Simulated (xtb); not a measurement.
H11Si5, charge +1, singlet, geometry from GFN2-xTB (a state made from the parent by changing its charge), atoms displaced at random by about 0.06 Å a coordinate; GFN2-xTB (xtb).

A correct input:

xtb was given this input:
```
$ xtb mol.xyz --gfn 2 --chrg 1 --uhf 0 --ohess --json

# file mol.xyz
16

Si    -1.14533849    -0.02223213     1.90281197
Si    -0.01014816    -0.02892263    -0.16297848
Si     0.02323671     2.35139232    -0.70662324
Si    -1.04722381    -1.34654993    -1.55872525
Si     2.20768014    -0.89738672     0.56887284
H     -1.77714945     0.90286235     2.73792079
H     -1.61370601    -1.27085823     2.66259245
H      0.55384259     3.10522195     0.40687370
H      0.74409748     2.56846511    -1.93643194
H     -1.39801317     2.58516560    -0.94262150
H     -0.61155188    -1.19836874    -3.00787472
H     -1.03001239    -2.79247168    -1.23373888
H     -2.47142209    -1.04265013    -1.65557955
H      2.64324740    -0.08894728     1.71634651
H      2.13036462    -2.29590828     0.77224321
H      3.08675142    -0.45873451    -0.52908742
```

It converges to -13.79286 Eh.

Edit:
```diff
-$ xtb mol.xyz --gfn 2 --chrg 1 --uhf 0 --ohess --json
+$ xtb mol.xyz --gfn 3 --chrg 1 --uhf 0 --ohess --json
```

### Question
What happens when this is run?

### Answer
--gfn 3 names no method. The program accepts it and gives the same energy as the correct input, -13.79286 Eh, so here the slip does no harm.

Edit:
```diff
-$ xtb mol.xyz --gfn 2 --chrg 1 --uhf 0 --ohess --json
+$ xtb mol.xyz --gfn 2 --chrg 1 --uhf 0 --ohess --optimise --json
```

### Question
What happens when this is run?

### Answer
An option is misspelt. The program ignores the option; the run is otherwise unchanged.

Edit:
```diff
-$ xtb mol.xyz --gfn 2 --chrg 1 --uhf 0 --ohess --json
+$ xtb mol.xyz --gfn 2 --chrg 1 --uhf 0 --ohess --alpb df --json
```

### Question
What does the program do after this edit?

### Answer
The solvent name is misspelt. The program stops before any SCF cycle: `-1- solv_model_loadInternalParam: solvent: 'df' is not parametrized`.
